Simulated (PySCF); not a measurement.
A species of formula C3H8BNO has this rotational fingerprint, computed with PBE0-D3(BJ)/def2-SVP geometry optimisation, gas phase (PySCF 2.14.0):

```
Rotational constants : A = 8375, B = 2450, C = 2072 MHz
Dipole components    : |μa| = 0.02 D, |μb| = 2.57 D, |μc| = 0.75 D
Inertial defect      : -22.71 u·Å²
κ                    : -0.88
```

Question: Which structure is it? (One computed conformer of each.)
A. `[NH2:1][BH:2][O:3][CH:4]1[CH2:5][CH2:6]1` with N1–B2–O3–C4 -2°, B2–O3–C4–C5 148°
B. `[CH3:1][O+:2]([CH3:3])[BH2-:4][C:5]#[N:6]` with C1–O2–B4–C5 169°
C. `[CH2:1]=[C:2]1[CH2:3][NH2+:4][BH2-:5][O:6]1` with C1–C2–C3–N4 -157°, C2–C3–N4–B5 -35°, C3–N4–B5–O6 36°, N4–B5–O6–C2 -24°

Answer: A. It is NBOC1CC1, an asymmetric top, point group C1. The candidates at the same level (rigid rotor, commonest isotopes):

```tsv
SMILES	A (MHz)	B (MHz)	C (MHz)	μa (D)	μb (D)	μc (D)	Δ (u·Å²)	point group	rotor
C[O+](C)[BH2-]C#N	7667	2108	1778	7.19	1.63	0.02	-21.35	C1	asymmetric top
C=C1C[NH2+][BH2-]O1	6862	3423	2457	1.82	5.43	1.02	-15.57	C1	asymmetric top
NBOC1CC1	8375	2450	2072	0.02	2.57	0.75	-22.71	C1	asymmetric top
```

`C[O+](C)[BH2-]C#N` has C 14 % too low; `C=C1C[NH2+][BH2-]O1` has B 40 % too high. No structure here is proved a minimum.

Run times: 3 timed runs behind this (PBE0-D3(BJ)/def2-SVP geometry optimisation; inputs of 14 atoms) took 31 to 63 s of wall time each, on one thread of Arm Neoverse V1. The hosts were shared with other jobs.
